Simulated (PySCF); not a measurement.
## Orbital picture of AcBe

M06 at R = 3.049 Å; PySCF, spin-free X2C with a Gaussian nucleus, basis sets Ac ANO-RCC-VDZP, Be ANO-RCC-VDZP. State: doublet, about 0.0 electrons in the 5f shell (Mulliken). Only the outer orbitals are listed, counted within each symmetry.

| spin | orbital | occ. | ε (eV) | on Ac (%) | main shells (%) |
| --- | --- | --- | --- | --- | --- |
| α | 15σ | 1 | -42.34 | 100 | 100 Ac s |
| α | 16σ | 1 | -21.85 | 99 | 99 Ac p |
| α | 9π | 1 | -21.81 | 100 | 100 Ac p |
| α | 9π | 1 | -21.78 | 100 | 100 Ac p |
| α | 17σ | 1 | -7.00 | 26 | 72 Be s, 15 Ac s |
| α | 18σ | 1 | -4.23 | 87 | 73 Ac s, 8 Be s |
| α | 10π | 1 | -3.64 | 69 | 65 Ac d, 31 Be p |
| α | 10π | 0 | -2.31 | 74 | 70 Ac d, 26 Be p |
| α | 19σ | 0 | -2.10 | 63 | 55 Ac d, 29 Be p |
| α | 5δ | 0 | -1.70 | 100 | 100 Ac d |
| β | 15σ | 1 | -42.22 | 100 | 100 Ac s |
| β | 9π | 1 | -21.75 | 100 | 100 Ac p |
| β | 16σ | 1 | -21.54 | 99 | 99 Ac p |
| β | 9π | 1 | -21.49 | 100 | 100 Ac p |
| β | 17σ | 1 | -6.64 | 27 | 71 Be s, 17 Ac s |
| β | 18σ | 1 | -4.19 | 86 | 72 Ac s, 10 Be s |
| β | 10π | 0 | -2.17 | 77 | 73 Ac d, 23 Be p |
| β | 19σ | 0 | -1.98 | 70 | 58 Ac d, 25 Be p, 11 Ac p |
| β | 10π | 0 | -1.95 | 72 | 68 Ac d, 28 Be p |

Problem. Which are the highest filled and the lowest empty level, where do they sit, and how wide is the gap?

Solution. Highest filled α 10π at -3.64 eV (in %: 65 Ac d, 31 Be p); lowest empty α 10π at -2.31 eV (in %: 70 Ac d, 26 Be p); the gap at M06 is 1.33 eV. Both belong to one degenerate shell, split only by its one-sided filling, so this is no excitation gap.

The bond order (Mayer) is 1.27 and the ⟨S²⟩ is 0.752. The charge on Ac (Mulliken, basis-dependent) is 0.07 and the charge on Ac (Löwdin, basis-dependent) is 0.08. The dipole moment (positive dipole means Ac(−)Be(+)) is -0.82 D.

These are scalar-relativistic numbers at best; spin–orbit coupling would shift them, the dissociation energy most. The state is the lowest single determinant that the PBE0 search found; with open d or f shells the true ground state can be another one.
